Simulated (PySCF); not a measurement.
How methods differ on the ionisation energy of Cm⁷⁹⁺

Cm⁷⁹⁺ [Ne] 3s2 3p5 (2P) → Cm⁸⁰⁺ [Ne] 3s2 3p4 (3P), as a difference of total energies. All numbers are calculated (PySCF 2.14, scalar relativity by spin-free X2C-1e, in an uncontracted even-tempered set (16 s from 28 bohr⁻², ratio 2.5; 13 p from 37 bohr⁻², ratio 2.5; 4 d from 140 bohr⁻², ratio 2.7; 4 f from 220 bohr⁻², ratio 2.7)). Correlated levels: outer shells: 1s2 frozen; virtual orbitals above 40 to 60 times the deepest correlated orbital energy dropped. The calculations carry no spin-orbit coupling.

```json
{"method": "UHF", "ionisation energy (eV)": "11293.0"}
{"method": "LDA", "ionisation energy (eV)": "11293.9"}
{"method": "PBE", "ionisation energy (eV)": "11295.9"}
{"method": "r2SCAN", "ionisation energy (eV)": "11296.8"}
{"method": "MN15", "ionisation energy (eV)": "11310.3"}
{"method": "TPSSh", "ionisation energy (eV)": "11296.2"}
{"method": "SCS-MP2 (outer shells)", "ionisation energy (eV)": "11294.4"}
```

Problem. Estimate what PBE0 gives.

Solution. 11295.7 eV, closest to PBE among the rows shown.

Problem. Estimate what MP2 (outer shells) gives.

Solution. 11294.4 eV, closest to SCS-MP2 (outer shells) among the rows shown.

Spin-orbit coupling is strong in these open shells (close to jj coupling). The scalar numbers leave it out and a first-order estimate fails, so it can dominate the gap to the real levels.

Breit and QED terms and the two-electron picture change are absent.

For comparison: 10920 ± 140 eV (theoretical estimate listed by NIST; NIST Atomic Spectra Database, ionization energies).
